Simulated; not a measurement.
All-electron atom: U2+ in [Rn] 5f3 7p1 (not the ground configuration).

Calculated with a radial shooting solver on a logarithmic mesh with Libxc functionals: scalar-relativistic Kohn-Sham, LDA (Slater exchange, Perdew-Wang correlation), spin-unpolarised, spherical densities, point nucleus.

Energy parts (hartree):
| part | energy |
|---|---|
| total | -27964.2305 |
| kinetic | 32923.2965 |
| electron-nucleus | -70787.2530 |
| Hartree | 10357.2631 |
| exchange-correlation | -457.5371 |

Orbitals (lengths in bohr, moments of r in powers of bohr; r(90%) holds 90 % of the orbital's charge):
orbital  occ.  eigenvalue (hartree)      <r>       <r^4>  r(90%)
1s          2             -4264.421  0.01364   1.955e-07  0.0253
2s          2             -797.8648  0.05730  0.00002679  0.0895
2p          6             -662.7608  0.05341  0.00002443  0.0874
3s          2             -201.8744   0.1479   0.0009461   0.217
3p          6             -164.3959   0.1522    0.001130   0.228
3d         10             -131.9500   0.1384   0.0008718   0.214
4s          2             -51.85194   0.3203     0.01916   0.458
4p          6             -39.61427   0.3452     0.02667   0.498
4d         10             -27.33078   0.3582     0.03354   0.530
4f         14             -14.30086   0.3547     0.03876   0.550
5s          2             -11.99635   0.6665      0.3456   0.941
5p          6              -8.20323   0.7512      0.5732    1.07
5d         10              -4.22871   0.8836       1.190    1.29
6s          2              -2.35768    1.464       8.170    2.08
6p          6              -1.43954    1.791       19.04    2.57
5f          3              -0.71134    1.427       12.97    2.30
7p          1              -0.42763    4.332       607.1    6.12

The highest occupied level is 7p at -11.637 eV. Summed over all electrons, <r^2> = 73.37 bohr^2, which gives a Langevin (diamagnetic) susceptibility term of -58.1 x 10^-6 cm^3/mol. The density falls to 0.001 e/bohr^3 at r = 4.77 bohr.

The run behind this took 0.16 s (wall time) on one thread (processor not recorded).
